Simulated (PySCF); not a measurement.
C₅H₇O₂, charge -1, triplet, at a GFN2-xTB geometry of the parent state (a state made from the parent by changing its charge; the spin is typed, not shown lowest) (in this run its highest filled SCF level lies above zero, so its values depend strongly on the basis, on diffuse functions most of all); DF-HF/def2-SV(P) run with PySCF.

Input for PySCF:
```python
from pyscf import gto, scf

mol = gto.Mole()
mol.atom = '''
    C     2.533114    0.469340    0.315377
    C     1.235217   -0.287259   -0.073214
    O     1.352484   -1.415002   -0.564172
    C     0.070106    0.447527    0.199846
    C    -1.267587    0.080629   -0.019059
    C    -2.275345    1.176137    0.419421
    O    -1.724950   -0.962650   -0.497584
    H     3.399270   -0.147562    0.081307
    H     2.533744    0.695163    1.381333
    H     2.603309    1.406508   -0.236028
    H     0.223966    1.429695    0.638440
    H    -2.165861    1.385959    1.483022
    H    -3.291438    0.835907    0.226079
    H    -2.096297    2.097304   -0.134339
'''
mol.basis = 'def2-sv(p)'
mol.charge = -1
mol.spin = 2
mol.verbose = 4
mol.build()

mf = scf.UHF(mol)
mf = mf.density_fit(auxbasis='def2-universal-jkfit')
mf.kernel()
mf.analyze()
```

**Question.** Predict the main parts of the log of this PySCF run.

**Answer.** 
```
PySCF version 2.14.0

[INPUT] verbose = 4
[INPUT] num. atoms = 14
[INPUT] num. electrons = 54
[INPUT] charge = -1
[INPUT] spin (= nelec alpha-beta = 2S) = 2
[INPUT] symmetry False subgroup None
[INPUT] Mole.unit = angstrom
[INPUT] Symbol           X                Y                Z      unit          X                Y                Z       unit  Magmom
[...]
nuclear repulsion = 280.306415204544
number of shells = 56
number of NR pGTOs = 196
number of NR cGTOs = 112
basis = def2-sv(p)
ecp = {}

******** <class 'pyscf.df.df_jk.DFUHF'> ********
method = DFUHF
initial guess = minao
damping factor = 0
level_shift factor = 0
DIIS = <class 'pyscf.scf.diis.CDIIS'>
diis_start_cycle = 1
diis_space = 8
diis_damp = 0
SCF conv_tol = 1e-09
SCF conv_tol_grad = None
SCF max_cycles = 50
direct_scf = False
number electrons alpha = 28  beta = 26
Set gradient conv threshold to 3.16228e-05
******** <class 'pyscf.df.df.DF'> ********
auxbasis = def2-universal-jkfit
init E= -344.022348093461

cycle= 1 E= -342.452233765856  delta_E= 1.57  |g|= 0.742  |ddm|= 2.81
cycle= 2 E= -342.574718425317  delta_E= -0.122  |g|= 0.621  |ddm|=  2.2
cycle= 3 E= -342.724861234325  delta_E= -0.15  |g|= 0.0724  |ddm|= 1.17
cycle= 4 E= -342.73231385837  delta_E= -0.00745  |g|= 0.0361  |ddm|= 0.182
cycle= 5 E= -342.735200221434  delta_E= -0.00289  |g|= 0.0272  |ddm|= 0.103
cycle= 6 E= -342.737953765889  delta_E= -0.00275  |g|= 0.017  |ddm|= 0.14
cycle= 7 E= -342.739192113667  delta_E= -0.00124  |g|= 0.00649  |ddm|= 0.121
cycle= 8 E= -342.739356639984  delta_E= -0.000165  |g|= 0.00231  |ddm|= 0.0428
cycle= 9 E= -342.739376701043  delta_E= -2.01e-05  |g|= 0.00106  |ddm|= 0.0142
cycle= 10 E= -342.739380017681  delta_E= -3.32e-06  |g|= 0.000469  |ddm|= 0.00556
cycle= 11 E= -342.739380581973  delta_E= -5.64e-07  |g|= 0.00017  |ddm|= 0.00235
cycle= 12 E= -342.739380641869  delta_E= -5.99e-08  |g|= 5.76e-05  |ddm|= 0.000787
cycle= 13 E= -342.739380647452  delta_E= -5.58e-09  |g|= 2.62e-05  |ddm|= 0.000204
cycle= 14 E= -342.739380648448  delta_E= -9.95e-10  |g|= 8.81e-06  |ddm|= 0.000102
Extra cycle  E= -342.73938064854  delta_E= -9.27e-11  |g|= 5.27e-06  |ddm|= 2.28e-05
converged SCF energy = -342.73938064854  <S^2> = 2.0507693  2S+1 = 3.0336574
**** SCF Summaries ****
Total Energy =                        -342.739380648540305
Nuclear Repulsion Energy =             280.306415204544464
One-electron Energy =                -1033.825137056894619
Two-electron Energy =                  410.779341203809850
[...]
spin_pop of  6 O 3py       0.00017
spin_pop of  6 O 3pz       0.00148
spin_pop of  6 O 3dxy     -0.00000
spin_pop of  6 O 3dyz     -0.00009
spin_pop of  6 O 3dz^2    -0.00013
spin_pop of  6 O 3dxz     -0.00005
spin_pop of  6 O 3dx2-y2   -0.00004
spin_pop of  7 H 1s        0.00061
spin_pop of  7 H 2s       -0.00037
spin_pop of  8 H 1s        0.01036
spin_pop of  8 H 2s        0.00007
spin_pop of  9 H 1s        0.01036
spin_pop of  9 H 2s        0.00007
spin_pop of  10 H 1s       -0.02838
spin_pop of  10 H 2s       -0.00007
spin_pop of  11 H 1s        0.01036
spin_pop of  11 H 2s        0.00007
spin_pop of  12 H 1s        0.00061
spin_pop of  12 H 2s       -0.00037
spin_pop of  13 H 1s        0.01036
spin_pop of  13 H 2s        0.00007
 ** Mulliken Spin Density (per atom)  **
spin density of  0 C =     -0.02639
spin density of  1 C =      0.17595
spin density of  2 O =      0.54913
spin density of  3 C =      0.58886
spin density of  4 C =      0.17596
spin density of  5 C =     -0.02639
spin density of  6 O =      0.54913
spin density of  7 H =      0.00025
spin density of  8 H =      0.01043
spin density of  9 H =      0.01043
spin density of  10 H =     -0.02846
spin density of  11 H =      0.01043
spin density of  12 H =      0.00025
spin density of  13 H =      0.01043
 ** Mulliken pop alpha/beta on meta-lowdin orthogonal AOs **
 ** Mulliken pop       alpha | beta **
In total            28.00000 | 26.00000
 ** Mulliken atomic charges   ( Nelec_alpha | Nelec_beta ) **
charge of  0C =     -0.25037  (     3.11199      3.13838 )
charge of  1C =      0.08755  (     3.04420      2.86825 )
charge of  2O =     -0.51344  (     4.53128      3.98215 )
charge of  3C =      0.02025  (     3.28430      2.69544 )
charge of  4C =      0.08755  (     3.04421      2.86825 )
charge of  5C =     -0.25037  (     3.11199      3.13838 )
charge of  6O =     -0.51344  (     4.53129      3.98215 )
charge of  7H =      0.05899  (     0.47063      0.47038 )
charge of  8H =      0.03844  (     0.48600      0.47557 )
charge of  9H =      0.03844  (     0.48600      0.47557 )
charge of  10H =      0.06053  (     0.45551      0.48396 )
charge of  11H =      0.03844  (     0.48600      0.47557 )
charge of  12H =      0.05899  (     0.47063      0.47038 )
charge of  13H =      0.03844  (     0.48600      0.47557 )

WARN: System has nonzero charge -1; the dipole moment is origin-dependent.
Location of origin: [0. 0. 0.]

Dipole moment(X, Y, Z, Debye):  0.75284,  4.80565,  2.14600
```
